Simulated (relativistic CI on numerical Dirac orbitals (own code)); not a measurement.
**Mt II: what numerical and physical settings do to a radial Dirac CI calculation**

Reference input:

```
atom Mt  Z=109  charge=1  electrons=108
nucleus A=277  rms_radius_fm=6.0196
hamiltonian dirac-coulomb  breit=on  qed=on  c_scale=1
orbitals kli  potential=per-configuration
slater_scale 1
correlation none
mixing on
grid step=0.0125 r_max=161.8
scf mixing=0.4 start=green max_iterations=150 tolerance=2e-08 node_fill=0.05
configurations
  [Rn] 5f14 6d6 7s2
  [Rn] 5f14 6d7 7s
  [Rn] 5f14 6d8
end
```

Computed lowest total energy -43802.55932 Ha, first excitation 127.6 cm⁻¹, 39 SCF steps. Runs with settings changed; * marks those that are bad on purpose (the QED terms keep the true α when c is scaled):

```
                                                          Changed    Outcome  Lowest level   ΔE (Ha)  First excitation (cm⁻¹)  SCF steps                                      Message
                                         nuclear radius 7.8255 fm  converged    6d⁶7s² ⁵D4      41.3                     49.4         40                                             
   end of the grid at 80.9 bohr, Breit term off, Slater scale 0.5  converged    6d⁶7s² ⁵D4     -71.4                    907.9         39                                             
                                    end of the grid at 242.7 bohr  converged    6d⁶7s² ⁵D4  1.46e-11                    127.6         39                                             
iteration limit 30, speed of light × 10, nuclear radius 7.8255 fm  converged       6d⁸ ³F4      5400                    137.0         36                                             
                                                 grid step 0.15 *  converged    6d⁶7s² ⁵D4     0.738                    117.9         39  orbitals of one symmetry overlap by 5.8e-04
                                              SCF tolerance 0.3 *  converged     6d⁷7s ⁵F5     0.237                   4219.5         12
```

With so few configurations and no correlation, terms lie too far apart (by 10 to 50 % near neutrality), their order can be wrong, and levels of other configurations are missing.
